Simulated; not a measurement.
Species: sum formula H₃OBr, charge 0, multiplicity 1. 
Geometry from a B3LYP-D3(BJ)/def2-TZVP optimisation:
SMILES: Br.O
```xyz
5

Br     0.4565     0.1202     0.6056
H     -0.4540    -0.0354    -0.5094
O     -1.5616    -0.3349    -1.9876
H     -1.9548    -1.2148    -1.9690
H     -1.0751    -0.2783    -2.8179
```

Basis-set convergence of Hartree-Fock and MP2 correlation energies (hartree) with the program. Valence correlation only, unless marked. Spin-orbit coupling is left out. Frozen are the shells of the preceding noble gas and the d and f shells that filled before the atom's block. No relativistic terms.

| basis | functions | E(HF) | E(corr, MP2) |
|---|---|---|---|
| cc-pVDZ | 56 | -2649.00429 | -0.33220 |
| cc-pVTZ | 115 | -2649.10949 | -0.44037 |
| cc-pVQZ | 213 | -2649.11947 | -0.48022 |

Extrapolating the two largest sets (X = 3 and 4) as X^-3: E(corr) = (64·(-0.48022) - 27·(-0.44037))/37 = -0.5093 Eh, an estimate of the basis-set limit. The largest set recovers 94.3 % of it, the smallest 65.2 %.
